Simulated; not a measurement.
Results at the PBE0-D4/def2-TZVP geometry: HOMO energy (B3LYP/def2-TZVPP) -6.94 eV; HOMO–LUMO gap (ωB97M-V/def2-TZVPP) 10.25 eV; HOMO–LUMO gap (B3LYP/def2-TZVPP) 5.97 eV.

Each molecule was computed in one conformer, which needn't be the lowest.

(1) Which molecule gave them?
A. `CC1[SiH2][SiH2]1`
B. `CCC[SiH2]O`
C. `[CH3][Sb]1[NH]C[O]1`
D. `N=[C](S)[SnH3]`

## Answers

(1) D. The others give `[CH3][Sb]1[NH]C[O]1`: -6.20, 8.75, 4.34; `CC1[SiH2][SiH2]1`: -6.43, 10.11, 6.07; `CCC[SiH2]O`: -7.79, 12.01, 7.72.

B3LYP here is the variant with VWN-RPA as its local correlation; programs differ in this.

Wall times of runs on species here: PBE0-D4/def2-TZVP relaxation (4 runs), 29 to 51 s each. They ran on 4 threads of various AMD EPYC and Arm Neoverse processors. Shared hosts; development build.
